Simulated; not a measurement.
Results of a calculation; reference values are marked as such.
Task: Cm V, 92 electrons, occupied as [Rn] 5f6. Code: a radial shooting solver on a logarithmic mesh with Libxc functionals. Model: non-relativistic Kohn-Sham, PBE, spin-polarised, spherical densities, point nucleus; open shells are filled with parallel spins first (spin-orbit coupling, left out, can overturn this in heavy ions); relativity is left out, which matters for an element this heavy. Some entries of the table are withheld. Estimate them.

orbital  occ.  eigenvalue (eV)  r(max) (bohr)  <r^2> (bohr^2)
1s down     1        -109789.7        0.01046       0.0003312
1s up       1        -109789.7        0.01046       0.0003312
2s up       1        -19243.43        0.05651        0.005070
2s down     1        -19243.35        0.05651        0.005069
2p up       3        -18646.86        0.04371        0.003718
2p down     3        -18646.82        0.04371        0.003718
3s up       1        -4950.055         0.1523         0.03035
3s down     1        -4948.949         0.1523         0.03035
3p up       3        -4655.523         0.1426         0.02762
3p down     3        -4654.507         0.1426         0.02762
3d up       5        -4105.208         0.1109         0.02081
3d down     5        -4104.465         0.1109         0.02081
4s up       1        -1308.247         0.3304          0.1343
4s down     1        -1307.844         0.3304          0.1343
4p up       3        -1170.227         0.3266          0.1342
4p down     3        -1169.793         0.3267          0.1342
4d up       5        -912.3624         0.3134          0.1318
4d down     5        -911.8334         0.3135          0.1317
4f up       7        -553.5570         0.2636          0.1208
4f down     7        -552.7061         0.2637          0.1207
5s up       1        -321.0737         0.6718          0.5539
5s down     1        -317.3674         0.6705          0.5513
5p up       3        -266.0942         0.6898          0.5992
5p down     3        -262.2273         0.6883          0.5963
5d up       5        -169.0589         0.7338          0.7284
5d down     5        -164.9094         0.7315          0.7260
6s up       1         -77.5848          1.410           2.570
6s down     1         -75.0805          1.425           2.645
6p up       3              (1)            (2)           3.108
6p down     3              (3)            (4)           3.215
5f up       6         -55.9442         0.8665             (5)
5f down     0         -51.8926         0.8644             (6)

Result: 
(1) 6p up eigenvalue (eV): -61.0824
(2) 6p up r(max) (bohr): 1.525
(3) 6p down eigenvalue (eV): -59.0805
(4) 6p down r(max) (bohr): 1.545
(5) 5f up <r^2> (bohr^2): 1.328
(6) 5f down <r^2> (bohr^2): 1.380

Time and hardware: the calculation behind this took 0.3 s (wall time) on one thread (processor not recorded).
